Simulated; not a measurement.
Program: an electronic-structure code.

Input file:

```yaml
accuracy: low
crystal:
  lattice:
    - [5.048742, 0.0, 0.0]
    - [0.0, 5.048742, 0.0]
    - [0.0, 0.0, 15.1647]
  atoms:
    - { symbol: H, position: [0.4277868, 0.0, 0.0659426] }
    - { symbol: H, position: [0.0722132, 0.0, 0.0659426] }
    - { symbol: H, position: [0.9277868, 0.0, 0.0659426] }
    - { symbol: H, position: [0.5722132, 0.0, 0.0659426] }
    - { symbol: H, position: [0.4277868, 0.5, 0.0659426] }
    - { symbol: H, position: [0.0722132, 0.5, 0.0659426] }
    - { symbol: H, position: [0.9277868, 0.5, 0.0659426] }
    - { symbol: H, position: [0.5722132, 0.5, 0.0659426] }
    - { symbol: C, position: [0.25, 0.0, 0.1077964] }
    - { symbol: C, position: [0.75, 0.0, 0.1077964] }
    - { symbol: C, position: [0.25, 0.5, 0.1077964] }
    - { symbol: C, position: [0.75, 0.5, 0.1077964] }
    - { symbol: C, position: [0.25, 0.25, 0.1666502] }
    - { symbol: C, position: [0.75, 0.25, 0.1666502] }
    - { symbol: C, position: [0.25, 0.75, 0.1666502] }
    - { symbol: C, position: [0.75, 0.75, 0.1666502] }
    - { symbol: C, position: [-0.00176542, 0.25745189, 0.21882545] }
    - { symbol: C, position: [0.50866066, 0.24297422, 0.22688655] }
    - { symbol: C, position: [0.00034207, 0.75241212, 0.22528058] }
    - { symbol: C, position: [0.49781121, 0.74723356, 0.23103041] }
    - { symbol: C, position: [0.00217266, 0.0205618, 0.28189566] }
    - { symbol: C, position: [0.4989392, 0.00496858, 0.29146836] }
    - { symbol: C, position: [-0.00706681, 0.49876865, 0.28398098] }
    - { symbol: C, position: [0.49536329, 0.48219992, 0.28831565] }
    - { symbol: C, position: [0.2434864, 0.08899294, 0.33916066] }
    - { symbol: C, position: [0.76754921, 0.03936409, 0.33941263] }
    - { symbol: C, position: [0.23379213, 0.41065281, 0.33970234] }
    - { symbol: C, position: [0.75466644, 0.47303044, 0.34690613] }
    - { symbol: W, position: [0.96808686, 0.24147062, 0.4329425] }
basis:
  ecutwfc: 420.0
kpoints:
  mp_grid: { grid: [2, 2, 1] }
hamiltonian:
  xc: pbe
  pseudopotentials: { kind: paw, paw: { folder: soft_1 } }
scf:
  occupations: { method: fermi_dirac, width: 0.05 }
  lower_state_search: "off"
  max_iter: 50
md:
  timestep: 0.5
  n_steps: 25
  ensemble: nve
  temperature: 450.0
  initial_velocities: maxwell_boltzmann
  seed: 31621
  constraints: [{ sites: [0, 1, 2, 3, 4, 5, 6, 7, 8, 9, 10, 11, 12, 13, 14, 15] }]
  masses: [{ species: H, mass: 0.0 }]
```

Launched with:

```bash
$ dft run input.yaml --threads 1 --pin off --max-ram 3072MiB --backend cpu --events-out ev --progress --plain --runs-dir out
```

Q: What happens when this is run?

A: The input was rejected before any iteration.

```
Error: invalid value for `md.masses[].mass`: must be finite and > 0; got 0 u
```

Run time: the PBE dynamics run behind this (29 atoms in its input) lasted 0.02 s of wall time on one thread of Intel Xeon Platinum 8488C (Sapphire Rapids). The host was shared with other jobs. The program was a development build.
